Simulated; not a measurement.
Reaction (formal exchange of groups at the Si–Si bond): `C=C[SiH2][SiH2]C` + `[CH3][AlH][Cl]` → `C[SiH2][Al]([CH3])[Cl]` + `C=C[SiH3]`

Program: an electronic-structure code. Geometries: PBE0-D4/def2-TZVP. ΔE: electronic, gas phase. CCSD(T)/CBS adds triple-zeta CCSD(T) − MP2 to the extrapolated MP2 energy (def2 sets, frozen cores). Each species was taken in one conformer, which may not be the lowest.

`C=C[SiH2][SiH2]C`:

Z-matrix (Å, degrees):
```
Si
C 1 1.864
Si 1 2.344 2 110.5
H 1 1.490 2 108.6 3 -121.6
H 1 1.492 2 109.7 3 120.0
C 2 1.330 1 123.8 3 112.3
H 2 1.090 1 118.3 3 -66.1
C 3 1.879 1 111.2 2 54.7
H 3 1.491 1 108.8 2 -66.4
H 3 1.492 1 109.5 2 176.5
H 6 1.086 2 121.7 1 1.8
H 6 1.087 2 122.2 1 -178.5
H 8 1.092 3 110.8 1 -179.7
H 8 1.092 3 110.8 1 60.2
H 8 1.092 3 110.7 1 -59.8
```

`[CH3][AlH][Cl]`:

Cartesian coordinates in Å:
```
C 0.881 0.142 0.290
Al -0.905 -0.288 -0.325
Cl -2.343 1.242 -0.473
H 1.129 -0.438 1.185
H 1.000 1.201 0.526
H 1.625 -0.124 -0.468
H -1.387 -1.735 -0.735
```

`C[SiH2][Al]([CH3])[Cl]`:

Cartesian coordinates in Å:
```
C -1.728 0.676 -1.146
Si -0.303 1.509 -0.238
Al 1.253 -0.068 0.811
C 1.118 -2.009 0.793
Cl 2.896 0.793 1.826
H -2.319 0.061 -0.465
H -1.358 0.030 -1.945
H -2.391 1.421 -1.592
H -0.850 2.420 0.812
H 0.452 2.377 -1.191
H 1.917 -2.489 1.362
H 1.155 -2.387 -0.235
H 0.158 -2.334 1.208
```

`C=C[SiH3]`:

Z-matrix (Å, degrees):
```
Si
C 1 1.859
H 1 1.488 2 110.8
H 1 1.487 2 109.0 3 -120.3
H 1 1.488 2 110.8 3 119.3
C 2 1.330 1 123.1 3 120.2
H 2 1.089 1 118.8 3 -59.8
H 6 1.087 2 122.2 1 -180.0
H 6 1.087 2 121.7 1 0.0
```

```tsv
species	CCSD(T)/def2-TZVPP energy (Eh)
`C=C[SiH2][SiH2]C`	-698.20306
`[CH3][AlH][Cl]`	-742.23420
`C[SiH2][Al]([CH3])[Cl]`	-1071.74478
`C=C[SiH3]`	-368.69416
```

Problem. Work out ΔE.

Solution. ΔE = (-1071.74478) + (-368.69416) − (-698.20306) − (-742.23420) = -0.00168 Eh = -4.4 kJ/mol. CCSD(T)/CBS gives -3.2 kJ/mol.

Largest T1 diagnostic among the species: 0.012.

The D4 term adds +3.1 kJ/mol with B3LYP and +1.7 kJ/mol with PBE0; it sums over pairs of atoms, weighted by their polarisabilities, and B3LYP, whose exchange is more repulsive, gets the larger term.

B3LYP here is the variant with VWN-RPA as its local correlation; programs differ in this.

Wall times of runs on species here (7 to 15 atoms): PBE0-D4/def2-TZVPP single point (4 runs), 1.9 to 2.5 s each on 2 to 4 threads; PBE0-D4/def2-TZVP relaxation (4 runs), 8 to 24 s each on 2 to 4 threads; PBE0-D4/def2-TZVP vibrational analysis (2 runs), 58 to 65 s each on 2 threads; CCSD(T)/def2-TZVPP single point (4 runs), 16 s to 3.5 min each on 2 to 4 threads. They ran on AMD EPYC 9R45 or Intel Xeon 6975P-C (where recorded). Some hosts were shared, so the times are rough. The program was a development build.
